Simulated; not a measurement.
The nuclear charge of the hassium ion Hs+ is varied continuously with 107 electrons held in [Rn] 5f14 6d5 7s2. All-electron calculation, scalar-relativistic Kohn-Sham, BLYP, spin-unpolarised, spherical densities, point nucleus. Program: a radial shooting solver on a logarithmic mesh with Libxc functionals. By the Hellmann-Feynman theorem dE/dZ = E(electron-nucleus)/Z, the electronic potential at the nucleus. The scalar-relativistic energy here is not variational (the density holds large components alone), so the two differ by a part that grows with Z.

Z      E (hartree)  E(electron-nucleus)/Z (hartree)  HOMO  e(HOMO) (eV)  <r> HOMO (bohr)
107.5  -42095.9240                         -1034.21    6d        -8.815            2.075
107.6  -42201.5759                         -1036.19    6d        -9.798            2.050
107.7  -42307.4362                         -1038.17    6d       -10.802            2.027
107.8  -42413.5056                         -1040.16    6d       -11.827            2.004
107.9  -42519.7845                         -1042.15    6d       -12.873            1.983
108    -42626.2735                         -1044.14    6d       -13.939            1.962
108.1  -42732.9732                         -1046.14    6d       -15.023            1.943
108.2  -42839.8840                         -1048.15    6d       -16.127            1.924
108.3  -42947.0066                         -1050.16    6d       -17.249            1.905
108.4  -43054.3415                         -1052.18    6d       -18.388            1.888
108.5  -43161.8894                         -1054.20    6d       -19.545            1.871
108.6  -43269.6508                         -1056.22    6d       -20.719            1.854
108.7  -43377.6262                         -1058.26    6d       -21.910            1.839
108.8  -43485.8164                         -1060.29    6d       -23.118            1.823
108.9  -43594.2219                         -1062.33    6d       -24.341            1.808
109    -43702.8433                         -1064.38    6d       -25.580            1.794

The central difference of E at Z = 108 is -1065.943 hartree, to compare with the third column; the second derivative is -21.1 hartree.

Cost: 16 timed runs behind this needed 0.22 to 0.24 s of wall time each (median 0.23 s), on one thread (processor not recorded).
